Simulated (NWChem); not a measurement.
```
                         SMILES   formula  geometry optimised at
-  ----------------------------  --------  ---------------------
A           [NH2][Ga]([Br])[OH]  GaNH3OBr          PBE0/def2-SVP
B                  [Br][Sr][Br]     SrBr2    PBE-D3(BJ)/def2-SVP
C  [OH2]->[Ba](<-[OH2])([F])[F]  BaH4O2F2          PBE0/def2-SVP
D                    [BeH][NH2]     BeNH3          PBE0/def2-SVP
```

Problem. Rank by dipole moment, lowest first, as NWChem gives it at Hartree-Fock/def2-TZVP; def2 core potentials past Kr. Flexible species stand in one conformer each, which need not be the lowest.

Solution. A (1.01 D), D (1.50 D), B (4.26 D), C (8.59 D)
